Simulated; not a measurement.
Input (CCSD(T)/def2-TZVPP):

Input:
```yaml
crystal:
  periodic: [false, false, false]
  atoms:
    - {symbol: O, position_ang: [0.25400641, 0.26960197, 0.01038281]}
    - {symbol: H, position_ang: [-0.60530210, -0.16674528, -0.00407789]}
    - {symbol: H, position_ang: [0.89953523, -0.44384545, -0.02398374]}
    - {symbol: H, position_ang: [-2.32628439, -1.54622504, -0.05500082]}
basis:
  gaussian:
    orbitals: def2-TZVPP
magnetization: {spin_polarized: true, initial_magnetization: 1}
correlation: {method: ccsd_t, electrons: outside_noble_gas}
```

Output:

```
Functional definition: HF
integrals: 0.07 GiB planned
429 factors; integrals over basis functions are off by at most 7.5e-4 eV
mean field: 0.10 GiB planned
mean field evaluation 1: about -2080.9246 eV, gradient 2.4e1 eV
mean field evaluation 2: about -2080.9255 eV, gradient 2.4e1 eV
mean field evaluation 4: about -2083.2882 eV, gradient 1.8e0 eV
mean field evaluation 8: about -2083.3327 eV, gradient 1.2e-3 eV
mean field evaluation 16: about -2083.3323 eV, gradient 2.1e-1 eV
mean field -2083.33274275 eV, -76.5610661625 hartree, gradient 3.5e-6 eV, S^2 0.750053; 0 other end points of the search recorded, 0 dependent functions left out
1 core orbitals not correlated
reference -2083.33274275 eV, -76.5610661625 hartree; 5, 4 occupied and 67, 68 virtual orbitals, 429 factors
second order -7.12867470 eV of doubles, -0.00000000 eV of singles
coupled cluster: 0.21 GiB planned
cycle   1  -7.13316451 eV  change   -4.5e-3 eV  update   4.2e-2
cycle   2  -7.26692954 eV  change   -1.3e-1 eV  update   1.1e-2
cycle   3  -7.29156359 eV  change   -2.5e-2 eV  update   4.6e-3
cycle   4  -7.29026909 eV  change    1.3e-3 eV  update   9.2e-4
cycle   5  -7.29018111 eV  change    8.8e-5 eV  update   4.5e-4
cycle   6  -7.29027266 eV  change   -9.2e-5 eV  update   1.6e-4
cycle   7  -7.29027795 eV  change   -5.3e-6 eV  update   8.1e-5
cycle   8  -7.29027563 eV  change    2.3e-6 eV  update   2.4e-5
cycle   9  -7.29027096 eV  change    4.7e-6 eV  update   7.9e-6
perturbative correction -0.20984108 eV, -0.0077115174 hartree
Total energy: -2090.83285479 eV, -76.8366901961 hartree
```
